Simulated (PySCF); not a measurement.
## Spinor energies of Po(67+) (polonium, charge +67)

Start: [Ne] 3s2 3p5; 3p1/2 filled at m_j = +1/2; 3p3/2 filled at m_j = -3/2, -1/2, +1/2, +3/2. Calculated with PySCF 2.14 in an even-tempered Gaussian basis (17 s from 23 bohr⁻², ratio 2.4; 15 p from 30 bohr⁻², ratio 2.4; 4 d from 110 bohr⁻², ratio 2.6; 4 f from 160 bohr⁻², ratio 2.6): generalised Hartree-Fock with the X2C-1e Hamiltonian and a Gaussian nucleus; one run each with spin-orbit coupling (SO) screened by Boettger's factors, then bare. This is a chosen level, not necessarily the ground level.

| spinor shell | electrons | ε, screened SO (eV) | ε, bare SO (eV) | weight of nominal j (bare SO) | rms radius, bare SO (bohr) |
| --- | --- | --- | --- | --- | --- |
| 1s1/2 | 2 | -99207.6 | -99205.8 | 1.000 | 0.0175 |
| 2s1/2 | 2 | -22450.0 | -22449.6 | 1.000 | 0.0698 |
| 2p1/2 | 2 | -21807.9 | -21864.0 | 1.000 | 0.0587 |
| 3s1/2 | 2 | -8869.3 | -8869.2 | 1.000 | 0.169 |
| 3p1/2 | 1 | -8629.5 | -8644.0 | 1.000 | 0.159 |
| 3p3/2 | 4 | -7960.4 | -7956.2 | 1.000 | 0.174 |

(1) Where does 2p3/2 lie, and what is the 2p spin-orbit splitting (bare SO)?

```json
{"quantity": "E (hartree)", "screened SO": "-16965.63580", "bare SO": "-16967.48179"}
{"quantity": "M_J", "screened SO": "1/2", "bare SO": "1/2"}
{"quantity": "⟨J²⟩", "screened SO": "0.750", "bare SO": "0.750"}
{"quantity": "⟨L²⟩", "screened SO": "2.070", "bare SO": "2.074"}
{"quantity": "⟨S²⟩", "screened SO": "0.820", "bare SO": "0.824"}
```

Each row is a mean over spinors that exchange with the open shell spreads.

Breit and QED terms are absent; they matter most for the inner s and p1/2 levels.

Densities and radii are taken from the X2C orbitals without a picture-change correction, which distorts them close to the nucleus.

Results:

(1) At -19295.1 eV, 2568.9 eV above 2p1/2.
